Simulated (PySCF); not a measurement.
H₅InS, neutral, multiplicity 1. Atoms are numbered in the order given.

```xyz
7

In    -0.7473    -0.0021     0.0000
H     -0.8959     0.8515     1.5023
H     -0.8959     0.8515    -1.5023
H     -0.8142    -1.7382     0.0000
S      2.1605     0.1090     0.0000
H      2.3268    -0.8028     0.9731
H      2.3268    -0.8028    -0.9731
```
Charge 0, spin multiplicity 1.

Geometry optimised at B3LYP-D3(BJ)/def2-TZVP. The def2 effective core potentials stand for the cores of In; spin–orbit coupling is left out.

Calculation: PySCF 2.14.0 with C-PCM-ωB97X/def2-SVP.

The values are the electrostatic part of the solvation free energy, E(continuum) − E(gas) at the gas-phase geometry, in a cavity of scaled van der Waals radii (PySCF's table); cavitation and dispersion terms are not included. A continuum can't describe solvent molecules that bind to the metal. In vacuum the orbital gap is 11.22 eV. The dipole moment in vacuum is 3.09 D.

| solvent | ε | ΔG(elec) (kcal/mol) | dipole (D) | gap (eV) |
|---|---|---|---|---|
| water | 78.36 | -6.9 | 3.79 | 11.62 |
| tetrahydrofuran | 7.43 | -5.9 | 3.68 | 11.57 |
| methanol | 32.61 | -6.7 | 3.77 | 11.61 |
